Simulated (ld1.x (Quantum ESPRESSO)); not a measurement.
## PBEsol TM dataset for astatine (At), scalar-relativistic all-electron reference.

ld1.x (Quantum ESPRESSO) 7.5 input, shortened:

```
&input
   title='At', zed=85., rel=1, dft='PBESOL', iswitch=3,
   config='[Xe] 4f14 5d10 6s2 6p5'
 /
 &inputp
   pseudotype=2, tm=.true., lloc=0,
   nlcc=.false.
 /
4
6P  2  1   5.00   0.00  2.00  2.00  0.0
5D  3  2  10.00   0.00  1.10  1.10  0.0
4F  4  3  14.00   0.00  0.80  0.80  0.0
6S  1  0   2.00   0.00  1.30  1.30  0.0
 &test
   configts(1)='4f14 5d10 6s2 6p5'
 /
```

All-electron outer shells of the reference configuration (PBEsol, scalar-relativistic, ld1.x):

```
shell  level (eV)  outermost node (bohr)  outermost maximum (bohr)
   4f     -194.53                      –                      0.33
   5s     -186.52                   0.43                      0.74
   5p     -116.78                   0.46                      0.81
   5d      -39.60                   0.49                      0.97
   6s      -19.43                   0.93                      1.70
   6p       -6.69                   1.07                      2.16
```

Does the generator finish with these settings?

Yes, a potential is produced.

Tests: 4f14 5d10 6s2 6p4; 4f14 5d10 6s2 6p3; 4f14 5d10 6s2 6p2; 4f14 5d9 6s2 6p6; 4f14 5d9 6s2 6p5; 4f14 5d10 6s1 6p5; 4f14 5d10 6s1 6p6. Which has the largest error in its energy relative to the reference configuration, and how large is it?

4f14 5d9 6s2 6p6, with -40 meV (all-electron minus pseudo) on +34.71 eV.

A Bessel basis up to 400 Ry misses an occupied level by 0.71 Ry, so cutoffs and ghosts were not judged.

Timing: the run behind this took 3.8 s on one thread (processor not recorded).
